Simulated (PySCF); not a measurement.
C5H9O2Si (doublet state).
Structure used (GFN2-xTB), in Å, numbered top down from 1:
```
atom  x, y, z in Å
C1    -0.7611    1.4695   -1.5241
C2    -0.7103    0.1804   -1.2372
C3    -0.2358   -0.3926    0.0760
C4    -1.2060   -1.4561    0.6002
C5     1.1397   -0.9347   -0.1927
O6     2.1193   -0.2024    0.3713
Si7    1.4841    0.9586    1.3738
O8    -0.0763    0.6109    1.0581
H9    -1.0583    1.8205   -2.4976
H10   -0.5210    2.2175   -0.7882
H11   -0.9586   -0.5714   -1.9732
H12   -1.3036   -2.2592   -0.1245
H13   -0.8267   -1.8600    1.5352
H14   -2.1791   -1.0045    0.7763
H15    1.3981   -1.4771   -1.0839
H16    1.8932    2.2560    0.8612
H17    1.7956    0.6567    2.7596
```

The hyperfine couplings belong to this conformer and change with its torsions.

The species is `O1[SiH2]O[CH][C@]1(C)C=C` [radical].

Computed with PySCF 2.14.0, UKS B3LYP, pcH-1 on C H O Si, non-relativistic, mean-field spin-orbit, GIAO. Geometry: GFN2-xTB, one conformer, isolated molecule. A GFN2-xTB geometry isn't a minimum of the functional, and hyperfine couplings can be far from their values at a DFT geometry. No stability test was run, so a lower SCF solution isn't excluded.

(1) Where do the isotropic ENDOR lines of H15, H16, H10, H17, H12/H13/H14 and H9 fall at 3361.4 mT, to first order?

(2) Which pairs are centred on the nuclear Larmor frequency, and which on half the coupling?

## Answers

(1) For S = 1/2 in fast tumbling each set of equivalent nuclei gives two lines, ν± = |νn ± a/2| to first order, with νn = g_N μN B/h and μN/h = 7.62259 MHz/T.

```tsv
nuclei	isotope	g_N	νn (MHz)	a_iso (MHz)	lower line (MHz)	upper line (MHz)
H15	1H	5.5857	143.12	-33.11	126.56	159.68
H16	1H	5.5857	143.12	4.91	140.67	145.57
H10	1H	5.5857	143.12	-3.21	141.52	144.72
H17	1H	5.5857	143.12	3.19	141.52	144.71
H12/H13/H14	1H	5.5857	143.12	1.25	142.50	143.74
H9	1H	5.5857	143.12	-0.88	142.68	143.56
```

(2) Centred on νn, since |a| < 2νn: H15, H16, H10, H17, H12/H13/H14 and H9. No pair has |a| > 2νn.

Class means assume fast exchange of nuclei equivalent by connectivity; if that motion is slow, each nucleus keeps its own coupling. The three 1H nuclei of mean +1.2 MHz run from -2.0 to 7.2 MHz in the frozen geometry.

The Mulliken spin populations are largest on C5 (+0.87), O6 (+0.11) and C1 (+0.08). No atom but C5 exceeds +0.15. The angles at C5 add up to 353.2°, so it is slightly pyramidal.

Run time: the PySCF run behind this (17 atoms in its input) needed 93 s of wall time on one thread of Arm Neoverse V2, with a peak memory of 0.96 GiB. The host was shared, so the time is rough.
